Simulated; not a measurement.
Reactions of H$_{7}$NOSi$_{2}$, SMILES `O[SiH2]N[SiH3]`.

Calculated with an electronic-structure code (gas phase, PBE0-D4/def2-TZVP geometries, no zero-point term in ΔE). CCSD(T)/CBS adds triple-zeta CCSD(T) − MP2 to the extrapolated MP2 energy (def2 sets, frozen cores). This one scheme is used for every species. DFT in def2-TZVPP. No spin–orbit coupling; open shells (•) take unrestricted orbitals. For Br outer-core shells are correlated without core-valence functions, which leaves a few kJ/mol of doubt a bond. Scalar relativity is left out up to krypton. One conformer a species, not always the lowest.

```json
{"reaction": "`O[SiH2]N[SiH3]` + HBr → `[SiH3]N[SiH2]Br` + H₂O", "MP2/CBS(def2) (kJ/mol)": "-7", "HF/CBS(def2) (kJ/mol)": "10", "ωB97M-V (kJ/mol)": "2"}
{"reaction": "`O[SiH2]N[SiH3]` → `[NH][SiH2]O`• + `[SiH3]`•", "MP2/CBS(def2) (kJ/mol)": "514", "HF/CBS(def2) (kJ/mol)": "357", "ωB97M-V (kJ/mol)": "481"}
{"reaction": "`O[SiH2]N[SiH3]` + BH₃ → `B[SiH2]N[SiH3]` + H₂O", "MP2/CBS(def2) (kJ/mol)": "136", "HF/CBS(def2) (kJ/mol)": "151", "ωB97M-V (kJ/mol)": "133"}
{"reaction": "`O[SiH2]N[SiH3]` + H₂O → `O[SiH2]O` + `N[SiH3]`", "MP2/CBS(def2) (kJ/mol)": "-30", "HF/CBS(def2) (kJ/mol)": "-45", "ωB97M-V (kJ/mol)": "-35"}
{"reaction": "`O[SiH2]N[SiH3]` → `[OH]`• + `[SiH2]N[SiH3]`•", "MP2/CBS(def2) (kJ/mol)": "595", "HF/CBS(def2) (kJ/mol)": "419", "ωB97M-V (kJ/mol)": "559"}
{"reaction": "`O[SiH2]N[SiH3]` + H–F → `O[SiH2]F` + `N[SiH3]`", "MP2/CBS(def2) (kJ/mol)": "-72", "HF/CBS(def2) (kJ/mol)": "-96", "ωB97M-V (kJ/mol)": "-78"}
{"reaction": "`O[SiH2]N[SiH3]` + `O[SiH3]` → `[SiH3]N[SiH2]O[SiH3]` + H₂O", "MP2/CBS(def2) (kJ/mol)": "-23", "HF/CBS(def2) (kJ/mol)": "-20", "ωB97M-V (kJ/mol)": "-18"}
{"reaction": "`O[SiH2]N[SiH3]` + H₂S → `[SiH3]N[SiH2]S` + H₂O", "MP2/CBS(def2) (kJ/mol)": "35", "HF/CBS(def2) (kJ/mol)": "57", "ωB97M-V (kJ/mol)": "42"}
{"reaction": "`O[SiH2]N[SiH3]` + `COB(N)N` → `CO[SiH2]N[SiH2]O` + `NBN`", "MP2/CBS(def2) (kJ/mol)": "-11", "HF/CBS(def2) (kJ/mol)": "0", "ωB97M-V (kJ/mol)": "-9"}
{"reaction": "`O[SiH2]N[SiH3]` → `N[SiH3]` + `O[SiH]`", "MP2/CBS(def2) (kJ/mol)": "282", "HF/CBS(def2) (kJ/mol)": "261", "ωB97M-V (kJ/mol)": "255"}
```

Q: Give the CCSD(T)/CBS values in the same order. (An estimate is asked.)

A: Computed: -3, 485, 127, -30, 562, -74, -23, 38, -8, 264 kJ/mol.

Largest T1 diagnostic: 0.016, for `O[SiH]`.

Wall-clock times of runs on species here (2 to 15 atoms): PBE0-D4/def2-TZVPP single point (22 runs), 0.15 to 5.5 s each on 2 to 4 threads, plus one NVIDIA H100 GPU for 2 of the runs; wB97M-V/def2-TZVPP single point (22 runs), 0.55 to 17 s each on 2 to 4 threads, plus one NVIDIA H100 GPU for 2 of the runs; PBE0-D4/def2-TZVP relaxation (22 runs), 0.6 s to 4 min each on 2 to 4 threads, plus one NVIDIA H100 GPU for 2 of the runs; PBE0-D4/def2-TZVP vibrational analysis (19 runs), 0.8 s to 2.2 min each on 2 to 4 threads. They ran on various AMD EPYC, Arm Neoverse and Intel Xeon processors (where recorded). Some hosts and some GPUs were shared, and the program was a development build.
